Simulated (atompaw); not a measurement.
Logarithmic derivatives: Np, PAW (atompaw)

* Element: Np (Z = 93)
* Generator: atompaw 4.2.0.5
* Type: PAW
* Functional: PBE
* Relativity: scalar-relativistic
* Frozen core: [Xe] 4f14 5d10
* Valence charge: 15
* Reference configuration: 5f4 6s2 6p6 6d0 7s0 7p0 (charge +3)
* Partial waves: 6s (bound); 7s (bound, empty); 6p (bound); 7p (bound, empty); 6d (bound, empty); 6d channel at -1.05 Ry; 5f (bound); 5f channel at 0.2 Ry
* Local potential: bessel scheme, radius 2.20 bohr
* Core correction: smooth core density matched at 2.35 bohr
* Augmentation charge: sinc compensation charge, radius 2.10 bohr; PAW radius 2.85 bohr; waves and projectors: bloechl

The phase is arctan(r·u′/u) with u = r·R(r), unwrapped; energies in Ry, scanned from -7 to 5 Ry. A pole is an energy at which the radial function vanishes at the test radius. The pseudo phase is shifted by a multiple of π to meet the all-electron one at the reference energy, and phase errors are pseudo minus all-electron; the curves can meet again beyond the range given. Levels narrower than the energy grid can be missing from the lists of poles.

```csv
channel,radius (bohr),reference energy (Ry),"poles, all-electron","poles, pseudo",unbroken range about the reference energy with phases within 0.05 rad,phase error 1 Ry above the reference energy (rad)
s,2.86,-1.63,"-5.29, 1.36","-5.29, 1.18",below 2.5,-0.004
p,2.86,-1.19,"-3.14, 3.38","-3.14, 3.16",below 4.8,-0.005
d,2.86,-1.66,-0.59,"-0.60, -0.25",below -0.4,-0.001
f,2.86,-1.99,"-1.88, 2.74","-1.88, 2.94",below 4.2,+0.002
```

Phases in the f channel:

```json
{"E (Ry)": "-7.00", "all-electron": "1.427", "pseudo": "1.427"}
{"E (Ry)": "-6.52", "all-electron": "1.421", "pseudo": "1.421"}
{"E (Ry)": "-6.04", "all-electron": "1.413", "pseudo": "1.414"}
{"E (Ry)": "-5.56", "all-electron": "1.405", "pseudo": "1.406"}
{"E (Ry)": "-5.08", "all-electron": "1.395", "pseudo": "1.396"}
{"E (Ry)": "-4.60", "all-electron": "1.383", "pseudo": "1.384"}
{"E (Ry)": "-4.12", "all-electron": "1.368", "pseudo": "1.369"}
{"E (Ry)": "-3.64", "all-electron": "1.347", "pseudo": "1.348"}
{"E (Ry)": "-3.16", "all-electron": "1.317", "pseudo": "1.318"}
{"E (Ry)": "-2.68", "all-electron": "1.259", "pseudo": "1.261"}
{"E (Ry)": "-2.20", "all-electron": "0.944", "pseudo": "0.947"}
{"E (Ry)": "-1.72", "all-electron": "-1.709", "pseudo": "-1.708"}
{"E (Ry)": "-1.24", "all-electron": "-1.857", "pseudo": "-1.855"}
{"E (Ry)": "-0.76", "all-electron": "-1.986", "pseudo": "-1.984"}
{"E (Ry)": "-0.28", "all-electron": "-2.235", "pseudo": "-2.233"}
{"E (Ry)": "0.20", "all-electron": "-2.968", "pseudo": "-2.968"}
{"E (Ry)": "0.68", "all-electron": "-4.024", "pseudo": "-4.019"}
{"E (Ry)": "1.16", "all-electron": "-4.409", "pseudo": "-4.402"}
{"E (Ry)": "1.64", "all-electron": "-4.560", "pseudo": "-4.552"}
{"E (Ry)": "2.12", "all-electron": "-4.643", "pseudo": "-4.632"}
{"E (Ry)": "2.60", "all-electron": "-4.699", "pseudo": "-4.684"}
{"E (Ry)": "3.08", "all-electron": "-4.744", "pseudo": "-4.723"}
{"E (Ry)": "3.56", "all-electron": "-4.785", "pseudo": "-4.756"}
{"E (Ry)": "4.04", "all-electron": "-4.830", "pseudo": "-4.786"}
{"E (Ry)": "4.52", "all-electron": "-4.889", "pseudo": "-4.817"}
{"E (Ry)": "5.00", "all-electron": "-4.982", "pseudo": "-4.853"}
```

Run time: the atompaw run behind this needed 17 s of wall time on one thread (processor not recorded).
